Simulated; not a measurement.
Input (CCSD(T)/6-31G*):

Input:
```yaml
crystal:
  periodic: [false, false, false]
  atoms:
    - {symbol: B, position_ang: [-0.43661856, -0.76965890, -1.10615477]}
    - {symbol: H, position_ang: [0.34896007, -1.70157442, -1.19043560]}
    - {symbol: P, position_ang: [0.13753784, 0.31066680, 0.28713562]}
    - {symbol: H, position_ang: [-0.92010685, 1.04893702, 0.86718458]}
    - {symbol: H, position_ang: [0.69117203, -0.15907006, 1.54699049]}
basis:
  gaussian:
    orbitals: 6-31G*
total_charge: -1
magnetization: {spin_polarized: false}
correlation: {method: ccsd_t, electrons: outside_noble_gas}
```

End of the output:

```
integrals: 0.01 GiB planned
402 factors; integrals over basis functions are off by at most 6.9e-4 eV
mean field: 0.07 GiB planned
mean field evaluation 1: about -9985.7727 eV, gradient 1.5e1 eV
mean field evaluation 2: about -9985.7765 eV, gradient 1.5e1 eV
mean field evaluation 4: about -9987.0048 eV, gradient 2.0e0 eV
mean field evaluation 8: about -9987.0436 eV, gradient 8.4e-4 eV
mean field evaluation 16: about -9987.0363 eV, gradient 2.1e-1 eV
mean field -9987.04360005 eV, -367.0170828407 hartree, gradient 2.4e-6 eV, S^2 0.000000; 0 other end points of the search recorded, 0 dependent functions left out; unrestricted orbitals would lower it
6 core orbitals not correlated
reference -9987.04360005 eV, -367.0170828407 hartree; 6, 6 occupied and 28, 28 virtual orbitals, 402 factors
second order -5.02149605 eV of doubles, -0.00000000 eV of singles
coupled cluster: 0.06 GiB planned
cycle   1  -5.67565207 eV  change   -6.5e-1 eV  update   8.3e-2
cycle   2  -5.97346698 eV  change   -3.0e-1 eV  update   3.3e-2
cycle   3  -6.02708964 eV  change   -5.4e-2 eV  update   1.7e-2
cycle   4  -6.02827525 eV  change   -1.2e-3 eV  update   7.9e-3
cycle   5  -6.02745250 eV  change    8.2e-4 eV  update   2.6e-3
cycle   6  -6.02787669 eV  change   -4.2e-4 eV  update   9.4e-4
cycle   7  -6.02792925 eV  change   -5.3e-5 eV  update   4.9e-4
cycle   8  -6.02797883 eV  change   -5.0e-5 eV  update   2.7e-4
cycle   9  -6.02791820 eV  change    6.1e-5 eV  update   1.4e-4
cycle  10  -6.02792471 eV  change   -6.5e-6 eV  update   5.8e-5
cycle  11  -6.02793601 eV  change   -1.1e-5 eV  update   2.6e-5
cycle  12  -6.02793784 eV  change   -1.8e-6 eV  update   1.1e-5
perturbative correction -0.22278478 eV, -0.0081871896 hartree
Total energy: -9993.29432267 eV, -367.2467926599 hartree
```
